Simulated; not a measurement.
Rn+, 85 electrons, occupied as [Hg] 6p5.

Calculated with a radial shooting solver on a logarithmic mesh with Libxc functionals: scalar-relativistic Kohn-Sham, PBE, spin-polarised, spherical densities, finite nucleus; open shells are filled with parallel spins first (spin-orbit coupling, left out, can overturn this in heavy ions); Fermi nuclear charge, rms radius 5.6915 fm.

Energy parts (eV):
total: -640745.38
kinetic: 734199.24
electron-nucleus: -1606321.85
Hartree: 242782.81
exchange-correlation: -11405.57

Orbitals (lengths in bohr, moments of r in powers of bohr):
| orbital | occ. | eigenvalue (eV) | <1/r> | <r^4> | <r^2> |
|---|---|---|---|---|---|
| 1s up | 1 | -98561.36 | 109.2 | 2.784e-07 | 0.0003153 |
| 1s down | 1 | -98561.34 | 109.2 | 2.784e-07 | 0.0003153 |
| 2s up | 1 | -17957.40 | 25.70 | 0.00003936 | 0.004753 |
| 2s down | 1 | -17957.39 | 25.70 | 0.00003936 | 0.004753 |
| 2p up | 3 | -15235.37 | 22.18 | 0.00003376 | 0.004119 |
| 2p down | 3 | -15235.35 | 22.18 | 0.00003376 | 0.004119 |
| 3s up | 1 | -4411.393 | 9.515 | 0.001400 | 0.03048 |
| 3s down | 1 | -4411.380 | 9.515 | 0.001400 | 0.03048 |
| 3p up | 3 | -3641.258 | 8.506 | 0.001599 | 0.03196 |
| 3p down | 3 | -3641.243 | 8.506 | 0.001599 | 0.03196 |
| 3d up | 5 | -2901.588 | 7.949 | 0.001228 | 0.02651 |
| 3d down | 5 | -2901.573 | 7.949 | 0.001228 | 0.02651 |
| 4s up | 1 | -1058.808 | 4.123 | 0.02956 | 0.1435 |
| 4s down | 1 | -1058.785 | 4.123 | 0.02956 | 0.1435 |
| 4p up | 3 | -806.5281 | 3.679 | 0.04011 | 0.1654 |
| 4p down | 3 | -806.5041 | 3.680 | 0.04010 | 0.1654 |
| 4d up | 5 | -528.8149 | 3.318 | 0.05225 | 0.1832 |
| 4d down | 5 | -528.7879 | 3.318 | 0.05225 | 0.1832 |
| 4f up | 7 | -226.1427 | 2.951 | 0.07189 | 0.1963 |
| 4f down | 7 | -226.1128 | 2.951 | 0.07188 | 0.1962 |
| 5s up | 1 | -210.8603 | 1.790 | 0.6205 | 0.6614 |
| 5s down | 1 | -210.7962 | 1.790 | 0.6204 | 0.6614 |
| 5p up | 3 | -137.2204 | 1.543 | 1.056 | 0.8520 |
| 5p down | 3 | -137.1593 | 1.543 | 1.054 | 0.8516 |
| 5d up | 5 | -55.6925 | 1.221 | 2.797 | 1.325 |
| 5d down | 5 | -55.5697 | 1.223 | 2.764 | 1.319 |
| 6s up | 1 | -31.0211 | 0.7033 | 21.24 | 3.794 |
| 6s down | 1 | -30.4341 | 0.7063 | 21.13 | 3.778 |
| 6p up | 3 | -16.2569 | 0.5423 | 59.63 | 6.210 |
| 6p down | 2 | -15.5958 | 0.5412 | 61.51 | 6.278 |

The highest occupied level is 6p down at -15.596 eV. For comparison, the ionisation energy in NIST's Atomic Spectra Database is 19.0 eV (theoretical). In exact Kohn-Sham theory the highest level is minus the ionisation energy, but local and semilocal functionals leave it too shallow, through self-interaction and a potential that decays too fast; potentials with the right tail come closer. Spin moment in Bohr magnetons: 1. Summed over all electrons, <r^2> = 64.83 bohr^2, which gives a Langevin (diamagnetic) susceptibility term of -51.3 x 10^-6 cm^3/mol. The electron density at the nucleus is 4.094e+06 e/bohr^3 (large components only). The spin density at the nucleus is -6.927 e/bohr^3 (1s -0.576, 2s 0.189, 3s 0.204, 4s 0.110, 5s 0.533, 6s -7.387).

The run behind this took 0.33 s (wall time) on one thread of Intel Xeon Platinum 8488C. The host was shared with other jobs, which can slow a run.
